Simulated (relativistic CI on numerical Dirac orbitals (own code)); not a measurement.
Md⁶¹⁺: computed level list

Computed by Dirac-Coulomb-Breit CI, separate exchange-only KLI orbitals for each configuration, QED by a radiative potential, unscaled Slater integrals (own radial code, finite nucleus).

Configuration list (outside the closed core [Ar] 3d10): 4s2 4p6 4d4, 4s2 4p6 4d3 4f, 4s2 4p5 4d5, 4s 4p6 4d5, 4s 4p6 4d4 4f, 4s2 4p6 4d2 4f 5s, 4s2 4p6 4d3 5s, 4s2 4p6 4d3 5p, 4s2 4p6 4d3 5d, 4s2 4p6 4d2 5s 5p, 4s2 4p6 4d3 5g, 4p6 4d6, 4p5 4d7, 4s2 4p6 4d2 5s2, 4s2 4p6 4d 4f 5s2, 4s 4p6 4d2 4f 5s2, 4s2 4p6 4d 5s2 5p. Double excitations out of closed p, d and f shells are left out; levels of such configurations are missing from the list, as are those of other unlisted configurations, and high levels can miss mixing partners.

The lowest level is 4s2 4p6 4d4 3P_0, with 62 % of that term; Hund's rules for 4s2 4p6 4d4 give 5D with J = 0, of which the calculation keeps J, while another term leads.

| No. | Configuration | Term | J | E (10³ cm⁻¹) | % | Next component (%) | Lifetime (s) | jj configuration (%) |
| --- | --- | --- | --- | --- | --- | --- | --- | --- |
| 1 | 4s2 4p6 4d4 | 3P | 0 | 0.0 | 62 | 22 5D |  | 4d3/2^4 (100) |
| 2 | 4s2 4p6 4d4 | 5D | 1 | 709.4 | 53 | 47 3P | 1.23e-07 | 4d3/2^3 4d5/2 (100) |
| 3 | 4s2 4p6 4d4 | 3F | 4 | 774.2 | 27 | 27 1G |  | 4d3/2^3 4d5/2 (100) |
| 4 | 4s2 4p6 4d4 | 5D | 2 | 793.8 | 23 | 21 1D | 4.71e-05 | 4d3/2^3 4d5/2 (99) |
| 5 | 4s2 4p6 4d4 | 3F | 3 | 808.2 | 32 | 20 3G | 3.54e-03 | 4d3/2^3 4d5/2 (99) |
| 6 | 4s2 4p6 4d4 | 5D | 2 | 1460.8 | 61 | 15 3P | 7.56e-08 | 4d3/2^2 4d5/2^2 (99) |
| 7 | 4s2 4p6 4d4 | 5D | 0 | 1463.7 | 68 | 25 1S | 5.85e-08 | 4d3/2^2 4d5/2^2 (100) |
| 8 | 4s2 4p6 4d4 | 3H | 4 | 1482.6 | 41 | 31 5D | 1.23e-07 | 4d3/2^2 4d5/2^2 (100) |
| 9 | 4s2 4p6 4d4 | 5D | 3 | 1490.4 | 47 | 26 3G | 1.23e-07 | 4d3/2^2 4d5/2^2 (99) |
| 10 | 4s2 4p6 4d4 | 3H | 5 | 1510.8 | 65 | 35 3G | 2.59e-07 | 4d3/2^2 4d5/2^2 (100) |
| 11 | 4s2 4p6 4d4 | 1I | 6 | 1528.9 | 57 | 43 3H | 2.71e-04 | 4d3/2^2 4d5/2^2 (100) |
| 12 | 4s2 4p6 4d4 | 3D | 1 | 1537.7 | 47 | 37 3P | 1.41e-07 | 4d3/2^2 4d5/2^2 (99) |
| 13 | 4s2 4p6 4d4 | 3F | 3 | 1548.6 | 45 | 24 3G | 2.03e-07 | 4d3/2^2 4d5/2^2 (100) |
| 14 | 4s2 4p6 4d4 | 3G | 4 | 1557.9 | 50 | 42 1G | 6.59e-07 | 4d3/2^2 4d5/2^2 (100) |
| 15 | 4s2 4p6 4d4 | 3F | 2 | 1565.5 | 34 | 29 3P | 4.19e-07 | 4d3/2^2 4d5/2^2 (99) |
| 16 | 4s2 4p6 4d4 | 3F | 2 | 1630.2 | 55 | 27 3P | 1.29e-07 | 4d3/2^2 4d5/2^2 (99) |
| 17 | 4s2 4p6 4d4 | 3F | 4 | 1656.4 | 64 | 31 1G | 4.69e-07 | 4d3/2^2 4d5/2^2 (100) |
| 18 | 4s2 4p6 4d4 | 1D | 2 | 1725.5 | 54 | 22 3P | 2.63e-06 | 4d3/2^2 4d5/2^2 (99) |
| 19 | 4s2 4p6 4d4 | 1S | 0 | 1817.5 | 60 | 40 3P | 6.35e-07 | 4d3/2^2 4d5/2^2 (98) |
| 20 | 4s2 4p6 4d4 | 5D | 4 | 2236.9 | 44 | 23 3H | 6.45e-08 | 4d3/2 4d5/2^3 (99) |
| 21 | 4s2 4p6 4d4 | 5D | 3 | 2241.4 | 39 | 38 3F | 5.82e-08 | 4d3/2 4d5/2^3 (99) |
| 22 | 4s2 4p6 4d4 | 3D | 1 | 2267.2 | 41 | 30 3P | 4.91e-08 | 4d3/2 4d5/2^3 (99) |
| 23 | 4s2 4p6 4d4 | 3G | 5 | 2279.2 | 65 | 35 3H | 1.15e-07 | 4d3/2 4d5/2^3 (100) |
| 24 | 4s2 4p6 4d4 | 3H | 6 | 2283.4 | 57 | 43 1I | 1.41e-07 | 4d3/2 4d5/2^3 (100) |
| 25 | 4s2 4p6 4d4 | 3F | 2 | 2318.1 | 45 | 35 3P | 7.77e-08 | 4d3/2 4d5/2^3 (99) |
| 26 | 4s2 4p6 4d4 | 3D | 3 | 2328.3 | 37 | 28 1F | 1.02e-07 | 4d3/2 4d5/2^3 (100) |
| 27 | 4s2 4p6 4d4 | 1S | 0 | 2362.5 | 63 | 32 3P | 1.32e-07 | 4d3/2 4d5/2^3 (97) |
| 28 | 4s2 4p6 4d4 | 3P | 1 | 2402.8 | 85 | 12 3D | 8.58e-08 | 4d3/2 4d5/2^3 (100) |
| 29 | 4s2 4p6 4d4 | 3F | 3 | 2405.2 | 62 | 34 1F | 1.17e-07 | 4d3/2 4d5/2^3 (100) |
| 30 | 4s2 4p6 4d4 | 1G | 4 | 2408.1 | 60 | 25 3F | 1.19e-07 | 4d3/2 4d5/2^3 (99) |
| 31 | 4s2 4p6 4d4 | 1D | 2 | 2422.4 | 50 | 27 3P | 1.23e-07 | 4d3/2 4d5/2^3 (98) |
| 32 | 4s2 4p5 4d5 | 3F° | 4 | 2894.5 | 30 | 26 5D° | 3.65e-11 | 4p3/2^3 4d5/2 (97) |
| 33 | 4s2 4p5 4d5 | 3P° | 2 | 2927.4 | 23 | 18 3D° | 3.47e-11 | 4p3/2^3 4d5/2 (97) |
| 34 | 4s2 4p5 4d5 | 3D° | 3 | 2991.4 | 30 | 17 5P° | 3.32e-11 | 4p3/2^3 4d5/2 (97) |
| 35 | 4s2 4p5 4d5 | 3D° | 1 | 3039.7 | 26 | 14 3P° | 1.86e-12 | 4p3/2^3 4d5/2 (70) |
| 36 | 4s2 4p6 4d4 | 3F | 4 | 3045.5 | 45 | 20 1G | 4.93e-08 | 4d5/2^4 (100) |
| 37 | 4s2 4p6 4d4 | 1D | 2 | 3091.6 | 28 | 27 3P | 4.86e-08 | 4d5/2^4 (99) |
| 38 | 4s2 4p6 4d4 | 3P | 0 | 3212.5 | 59 | 37 1S | 4.35e-08 | 4d5/2^4 (98) |
| 39 | 4s2 4p6 4d3 4f | 3H° | 4 | 3228.1 | 41 | 29 5I° | 1.37e-10 | 4d3/2^3 4f5/2 (98) |
| 40 | 4s2 4p6 4d3 4f | 3F° | 2 | 3258.4 | 38 | 17 3D° | 1.50e-10 | 4d3/2^3 4f5/2 (98) |
| 41 | 4s2 4p6 4d3 4f | 3G° | 3 | 3318.9 | 39 | 22 5H° | 1.56e-10 | 4d3/2^3 4f5/2 (97) |
| 42 | 4s2 4p6 4d3 4f | 3P° | 2 | 3497.3 | 18 | 16 3D° | 8.11e-12 | 4d3/2^3 4f7/2 (76) |
| 43 | 4s2 4p6 4d3 4f | 3H° | 5 | 3530.0 | 22 | 16 3G° | 9.04e-12 | 4d3/2^3 4f7/2 (82) |
| 44 | 4s2 4p6 4d3 4f | 3F° | 3 | 3554.6 | 17 | 15 3D° | 1.26e-11 | 4d3/2^3 4f7/2 (69) |
| 45 | 4s2 4p5 4d5 | 7P° | 4 | 3555.7 | 14 | 11 4s2 4p6 4d3 4f 3G° | 2.46e-11 | 4p3/2^3 4d3/2^3 4d5/2^2 (55) |

Energies count from the lowest computed level; ° marks odd parity; lifetimes are radiative, by E1, M1, E2, M2, E3 decay to levels of this space only; some are left blank where a channel outside the calculation adds to the decay or the decay crosses a small, uncertain gap. Filled j subshells are mostly left out of the jj labels.

The mean weight of the leading LS term, summed over parents, in these 45 levels is 45 %, and that of the leading jj configuration (from the same eigenvectors) 96 %, so jj coupling describes them better and the LS labels are nominal.

At this charge energies of transitions that change n are usually good to better than 1 %, and those within a shell (Δn = 0) to a few per cent.

LS names give the leading component of a level, which can be under half, so a name can repeat, a term be missing and a line seem to break the LS rules.

Run time: the run behind this took 1.3 s of wall time on one thread of Intel Xeon 6975P-C (Granite Rapids). The host was shared with other jobs, which can slow a run.
